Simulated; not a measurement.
One start relaxed at several levels (unnamed code in def2-TZVP; correlated levels with the program's default frozen cores; the program runs unrestricted): [arsine]+, multiplicity 2.

```xyz
4

As    -0.0197     0.0060     0.6608
H     -0.7024    -0.9724    -0.2377
H     -0.5093     1.0881    -0.2115
H      1.2314    -0.1217    -0.2116
```
Charge +1, spin multiplicity 2.

CCSD(T) started from a stationary point reached with PBE0/def2-TZVP. Bonds are judged by distance (1.2 times the sum of covalent radii, 1.32 for bridging hydrogen, 1.5 where pieces are held stiffly; atoms across a flat four-ring of two O, N, S or halogen bridges, and doubly bridged s-block atoms, are not joined).

The multiplicity alone is fixed; the levels may sit in different spatial states.

| level | first stationary point | lowering from it (kcal/mol) | final structure | point group | As–H bonds (Å) | lowest mode (cm⁻¹) | rough cost (core-s, shared machine) |
|---|---|---|---|---|---|---|---|
| PBE | minimum | 0.0 | same bonds | C3v | 1.510 | 666 | 20 |
| r2SCAN | minimum | 0.0 | same bonds | C3v | 1.494 | 657 | 40 |
| B3LYP (VWN5) | minimum | 0.0 | same bonds | C3v | 1.501 | 705 | 30 |
| PBE0 | minimum | 0.0 | same bonds | C3v | 1.497 | 688 | 30 |
| CCSD(T) | minimum | 0.0 | same bonds | C3v | 1.493 | 690 | 300 (from a pre-relaxed start) |

No other multiplicity that converged ends lower.
PBE, r2SCAN, B3LYP (VWN5), PBE0: At the end point <S²> = 0.75.
CCSD(T): At the end point <S²> of the reference = 0.76.
